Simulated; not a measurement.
Values are calculated unless marked as measured or tabulated.
Neutral roentgenium, 111 electrons, occupied as [Rn] 5f14 6d9.5 7s1.5 (fractional occupations, a model configuration). Level of theory: scalar-relativistic Kohn-Sham, r2SCAN, spin-polarised, spherical densities, finite nucleus; open shells are filled with parallel spins first (spin-orbit coupling, left out, can overturn this in heavy ions); meta-GGA in the generalised Kohn-Sham scheme; Fermi nuclear charge, rms radius 6.05 fm (estimated from 0.836 A^(1/3) + 0.57 fm) (a radial shooting solver on a logarithmic mesh with Libxc functionals).

Local quantities along the radius. ELF = 1/(1 + alpha^2) is the electron localisation function; alpha = (tau - tau_W)/tau_unif compares the Pauli kinetic energy density with that of the uniform gas (summed over spins); 4 pi r^2 rho is in e/bohr; r v_xc is r times the local exchange-correlation potential of spin up (hartree bohr, multiplicative part alone); s = |grad rho|/(2 (3 pi^2)^(1/3) rho^(4/3)) is the reduced gradient. tau is taken from the large components.

| r (bohr) | ELF | alpha | 4 pi r^2 rho | r v_xc | s |
|---|---|---|---|---|---|
| 0.00115 | 1.000 | 0.02038 | 73.66 | -0.2573 | 0.9120 |
| 0.001571 | 0.999 | 0.02782 | 97.04 | -0.3033 | 0.8243 |
| 0.002146 | 0.998 | 0.04043 | 123.1 | -0.3571 | 0.7677 |
| 0.002932 | 0.996 | 0.06370 | 148.5 | -0.4179 | 0.7408 |
| 0.004005 | 0.988 | 0.1112 | 167.8 | -0.4855 | 0.7425 |
| 0.005471 | 0.954 | 0.2185 | 174.7 | -0.5613 | 0.7686 |
| 0.007475 | 0.815 | 0.4763 | 166.5 | -0.6182 | 0.7959 |
| 0.01021 | 0.498 | 1.004 | 150.8 | -0.5396 | 0.7430 |
| 0.01395 | 0.333 | 1.414 | 148.2 | -0.6353 | 0.5137 |
| 0.01906 | 0.491 | 1.018 | 177.2 | -0.7716 | 0.3035 |
| 0.02604 | 0.724 | 0.6170 | 221.2 | -0.9821 | 0.3162 |
| 0.03557 | 0.713 | 0.6338 | 227.5 | -1.075 | 0.4370 |
| 0.0486 | 0.420 | 1.174 | 190.9 | -1.013 | 0.4522 |
| 0.06639 | 0.422 | 1.170 | 194.7 | -1.158 | 0.2155 |
| 0.0907 | 0.688 | 0.6727 | 231.1 | -1.516 | 0.2646 |
| 0.1239 | 0.505 | 0.9902 | 186.5 | -1.410 | 0.4213 |
| 0.1693 | 0.394 | 1.241 | 159.2 | -1.463 | 0.1880 |
| 0.2313 | 0.702 | 0.6519 | 176.6 | -1.896 | 0.2767 |
| 0.3159 | 0.440 | 1.127 | 102.9 | -1.504 | 0.5229 |
| 0.4316 | 0.425 | 1.163 | 71.77 | -1.590 | 0.2063 |
| 0.5897 | 0.642 | 0.7470 | 67.90 | -1.840 | 0.3434 |
| 0.8056 | 0.453 | 1.098 | 38.71 | -1.575 | 0.4834 |
| 1.101 | 0.503 | 0.9940 | 21.97 | -1.500 | 0.4784 |
| 1.503 | 0.538 | 0.9262 | 12.18 | -1.401 | 0.5941 |
| 2.054 | 0.461 | 1.081 | 5.682 | -1.251 | 0.7850 |
| 2.806 | 0.356 | 1.346 | 2.093 | -1.013 | 1.205 |
| 3.834 | 0.152 | 2.366 | 0.4934 | -0.6097 | 2.306 |
| 5.237 | 0.019 | 7.167 | 0.05988 | -0.2915 | 5.551 |
| 7.155 | 0.001 | 42.57 | 0.003055 | -0.1227 | 17.68 |

On this mesh the ELF has minima near r = 0.014, 0.057, 0.14, 0.37, 0.94 bohr, which separate the shells, and maxima near 0.030 (0.76), 0.091 (0.69), 0.23 (0.70), 0.59 (0.64), 1.3 (0.55).

Self-consistent cycle (total energy in hartree, residual of the potential): 1: -45780.11117, 2e+01; 2: -45786.54040, 1e+01; 3: -45787.16861, 2e+00; 4: -45786.96452, 3e-01; 5: -45787.09920, 2e-02; 6: -45787.10110, 9e-03; 7: -45787.10468, 2e-03; 8: -45787.10463, 2e-04; 9: -45787.10466, 2e-04; 10: -45787.10466, 4e-06.

Time and hardware: the calculation behind this took 0.31 s of wall time on one thread (processor not recorded).
